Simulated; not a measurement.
The gradient vanishes at this geometry of CH4F2Si2.

```xyz
9

F     -0.2014     2.0835     0.5848
F      0.7261     1.0396    -1.5626
C     -1.1457    -0.4593    -0.0652
Si     2.3933     0.0366     0.9972
Si     0.3163     0.6929    -0.0405
H     -1.9875     0.0180    -0.5742
H     -1.4648    -0.7112     0.9491
H     -0.9040    -1.3870    -0.5871
H      2.2679    -1.3131     0.2986
```
Charge 0, spin multiplicity 1.

Q: Is this stationary point a minimum or a saddle point for B3LYP (VWN5)/def2-TZVP, restricted? Give the evidence from the Hessian.

A: Minimum. Modes (cm⁻¹): 85, 129, 142, 166, 226, 254, 299, 413, 632, 706, 775, 791, 845, 897, 1290, 1450, 1454, 2026, 3026, 3096, 3110. Another start of this set ends 11.0 kcal/mol lower at this level (F[SiH](F)C=[SiH2]; C1).
